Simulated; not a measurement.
Results of a calculation; reference values are marked as such.
All-electron atom: Db in [Rn] 5f14 6d4.5 7s0.5 (fractional occupations, a model configuration).

Code: a radial shooting solver on a logarithmic mesh with Libxc functionals. Model: scalar-relativistic Kohn-Sham, PBE, spin-unpolarised, spherical densities, finite nucleus; Fermi nuclear charge, rms radius 5.96 fm (estimated from 0.836 A^(1/3) + 0.57 fm).

Energy parts (eV):
total: -1073435.55
kinetic: 1351031.68
electron-nucleus: -2798689.50
Hartree: 390640.68
exchange-correlation: -16418.42

Orbitals (lengths in bohr, moments of r in powers of bohr; r(max) is where P^2 peaks):
orbital,occ.,eigenvalue (eV),r(max)
1s,2,-161627.5,0.006214
2s,2,-31897.90,0.03880
2p,6,-25001.57,0.03476
3s,2,-8383.177,0.1112
3p,6,-6522.817,0.1176
3d,10,-5232.231,0.09689
4s,2,-2297.689,0.2463
4p,6,-1693.710,0.2703
4d,10,-1201.795,0.2727
4f,14,-720.7951,0.2316
5s,2,-549.4901,0.4962
5p,6,-352.7966,0.5605
5d,10,-179.9845,0.6208
6s,2,-82.4694,1.022
6p,6,-35.7465,1.251
5f,14,-22.2212,0.7215
7s,0.5,-6.0237,2.673
6d,4.5,-2.3496,1.864

The highest occupied level is 6d at -2.350 eV. The electron density at the nucleus is 2.137e+07 e/bohr^3 (large components only).

Run time: the calculation behind this took 0.19 s (wall time) on one thread (processor not recorded).
